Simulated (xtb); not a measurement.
Here is a job for xtb.
```
$ xtb mol.xyz --gfn 2 --uhf 1 --gbsa toluene --json

# file mol.xyz
17

Si    -2.00928681     0.31082660     1.04009462
Si    -0.99917176     1.88841840    -0.30786964
Si     1.33189105     1.86714352    -0.19955031
Si     2.16544122    -0.29385339    -0.43750807
Si     0.52549777    -1.90244534    -0.79030876
Si    -1.22044177    -1.84448819     0.75266407
H     -1.87499552     0.71935075     2.45827646
H     -1.55553093     3.23387203    -0.11514543
H     -1.38026573     1.55425403    -1.69439246
H      1.70927656     2.39928772     1.12036694
H      1.97417437     2.80156719    -1.13565077
H      3.19097114    -0.33738215    -1.48875925
H      2.91262466    -0.65638541     0.77738508
H      1.09306438    -3.24634636    -0.95936981
H     -0.08846579    -1.63116720    -2.10228082
H     -0.77260544    -2.47247584     2.00725274
H     -2.32326312    -2.72299726     0.32701094
```

Problem. What is the computed partial charges in atom order (GFN2-xTB with GBSA(toluene) (xtb 6.7.1))?

Solution. Si1 0.21, Si2 0.27, Si3 0.27, Si4 0.26, Si5 0.26, Si6 0.27, H7 -0.11, H8 -0.13, H9 -0.17, H10 -0.15, H11 -0.12, H12 -0.14, H13 -0.16, H14 -0.13, H15 -0.17, H16 -0.14, H17 -0.13

Problem. Give the total energy at the level GFN2-xTB with GBSA(toluene).

Solution. -15.867689 Ha
